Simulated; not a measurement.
Neutral flerovium, configuration [Rn] 5f14 6d10 7s2 7p2 (a chosen configuration; the ground configuration is not known). Calculated with a radial shooting solver on a logarithmic mesh with Libxc functionals: scalar-relativistic Kohn-Sham, BLYP, spin-polarised, spherical densities, point nucleus; open shells are filled with parallel spins first (spin-orbit coupling, left out, can overturn this in heavy ions). Some entries of the table are withheld. Estimate them.

orbital  occ.  eigenvalue (eV)  <1/r> (bohr^-1)
1s up       1        -203931.8            203.6
1s down     1        -203931.8            203.6
2s up       1        -41930.42            47.75
2s down     1        -41930.42            47.75
2p up       3        -30724.04            32.16
2p down     3        -30724.04            32.16
3s up       1        -11278.35            16.76
3s down     1        -11278.35            16.76
3p up       3        -8305.357            12.60
3p down     3        -8305.351            12.60
3d up       5        -6637.609            11.29
3d down     5        -6637.604            11.29
4s up       1        -3251.878            7.270
4s down     1        -3251.869            7.270
4p up       3        -2294.448            5.740
4p down     3        -2294.439            5.740
4d up       5        -1660.607            5.121
4d down     5        -1660.599            5.121
4f up       7        -1081.080            4.754
4f down     7        -1081.071            4.754
5s up       1        -860.7926            3.439
5s down     1        -860.7767            3.439
5p up       3        -541.6814            2.750
5p down     3        -541.6670            2.750
5d up       5        -309.2707            2.351
5d down     5        -309.2522            2.351
6s up       1        -164.6492            1.578
6s down     1        -164.6068            1.578
5f up       7         -97.8176            1.924
5f down     7         -97.7916            1.924
6p up       3         -77.0858            1.195
6p down     3         -77.0509            1.195
6d up       5              (1)           0.8348
6d down     5              (2)           0.8398
7s up       1         -15.8029           0.5932
7s down     1         -15.2770           0.5995
7p up       2          -3.4298           0.3498

Answer. 
(1) 6d up eigenvalue (eV): -16.8371
(2) 6d down eigenvalue (eV): -16.6564

Cost: the run behind this needed 0.59 s on one thread (processor not recorded).
